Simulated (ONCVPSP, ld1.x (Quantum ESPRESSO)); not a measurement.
**Hardness and transferability of assorted potentials**

Generated with ld1.x 7.5 (TM, RRKJ, ultrasoft, PAW), atompaw 4.2 or ONCVPSP 4.0.1. The cutoff is in Ry: for ld1.x and atompaw files where the sum of valence levels is converged to 10 mRy in a Bessel basis, for ONCV files where the hardest occupied wave has 1 mHa per electron of residual kinetic energy. The error is the largest all-electron minus pseudo excitation energy over each file’s own four to seven test configurations (ionisations up to +4, promotions, holes and added fractions of an electron), all of which were solved. The labels leave out finer settings (local radius, basis sizes, second energies), which also bear on the numbers. Spin-polarised tests are not counted. The rows are a selection from randomly drawn settings: files with unsolved tests, undetermined cutoffs or missed reference levels are left out.

A true bound ghost makes a file unfit for plane-wave use even where its test errors are small: the radial tests pick states by their node count and pass the ghost by.

| element | potential | cutoff (Ry) | largest error (meV) | bound ghosts |
| --- | --- | --- | --- | --- |
| Fe | ONCV, PW91, scalar-relativistic, rc 1.75/1.20/0.95 (spd), local smoothed, core correction yes, reference 3p6 3d6 4s2, qcut 3.5/11.4/16.6, projectors 3/2/2 | 195 | +102 | s |
| Fe | ONCV, LDA (Perdew-Wang 92), scalar-relativistic, rc 2.30/2.25/1.75/1.95 (spdf), local smoothed, core correction yes, reference 3d6 4s2, qcut 3.6/3.6/10.2/5.9, projectors 3/1/1/2 | 73 | +67 | none |
| Cu | TM, PW91, scalar-relativistic, rc 1.50/4.20/1.40 (spd), local s, core correction yes, reference 3d10 4s1 4p0 | 140 | -1294 | p |
| I | ONCV, PBE, scalar-relativistic, rc 1.60/1.90/1.40 (spd), local smoothed, core correction yes, reference 4d10 5s2 5p4.5, qcut 3.4/5.2/13.6, projectors 2/2/3 | 113 | -11 | s |
| Ra | ONCV, PBE, scalar-relativistic, rc 2.95/3.35/2.80 (spd), local smoothed, core correction yes, reference 6s2 6p6 7s1.5 7p0.5, qcut 5.4/4.4/3.7, projectors 2/2/3 | 17 | +1.5 | none |

Fill in the row for Mn: ONCV, LDA (Perdew-Wang 92), scalar-relativistic, rc 1.20/1.35/1.10 (spd), local smoothed, core correction yes, reference 3s2 3p6 3d5 4s1.5, qcut 11.1/12.6/14.5, projectors 2/1/3.

cutoff 153 Ry, largest error +2.0 meV, bound ghosts: none.

Fill in the row for Cf: ONCV, PBE, scalar-relativistic, rc 1.55/1.70/1.50/1.50 (spdf), local smoothed, core correction no, reference 5f9 6s2 6p6, qcut 4.8/4.3/6.5/9.6, projectors 2/2/3/1.

cutoff 152 Ry, largest error -74 meV, bound ghosts: s, d.

Fill in the row for Hg: ONCV, PBE, scalar-relativistic, rc 1.70/1.45/1.45 (spd), local d, core correction yes, reference 5s2 5p6 5d10 6s2, qcut 5.4/8.6/6.9, projectors 2/3/0.

cutoff 56 Ry, largest error -33 meV, bound ghosts: none.

Timing: 8 timed runs behind this took 2.2 to 7.8 s of wall time each (median 4.1 s), on one thread (processor not recorded).
